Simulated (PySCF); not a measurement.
**A series of related compounds**

GIAO PBE0/pcSseg-1 with x2c-TZVPall-2c (s decontracted) on the heavy atoms, X2C, PBE0-D3(BJ)/def2-SVP geometries, gas phase, PySCF. M is the heaviest atom of each compound, L the lightest kind of atom bonded to it; the spin change is spin–orbit less spin-free X2C; one conformer each, equivalent atoms averaged; a dash stands where the basis or a missing run makes a value unusable.

Known, with spin–orbit coupling:
```json
{"compound": "(Cl2In-mu-F)2", "M": "In", "σ(M), ppm": "4169", "δ(M), ppm (reference)": "-191 (InCl4-)", "L": "F", "σ(L), ppm": "338.6", "spin change at L, ppm": "+4.2", "size of Vzz(M), au": "2.36"}
```

Fill in the table for: (Cl2In-mu-NH2)2; (Cl2In-mu-OH)2.

Results:


| compound | M | σ(M), ppm | δ(M), ppm (reference) | L | σ(L), ppm | spin change at L, ppm | size of Vzz(M), au |
| --- | --- | --- | --- | --- | --- | --- | --- |
| (Cl2In-mu-NH2)2 | In | 3879 | 100 (InCl4-) | N | 216.5 | -1.7 | 0.93 |
| (Cl2In-mu-OH)2 | In | 4042 | -63 (InCl4-) | O | 277.5 | +0.3 | 1.74 |

Timing: 6 timed runs behind this (inputs of 8 to 12 atoms) needed 2.8 to 19 min of wall time each (median 7.3 min), on one thread of various Arm Neoverse and Intel Xeon processors. The hosts were shared, so the times are rough.
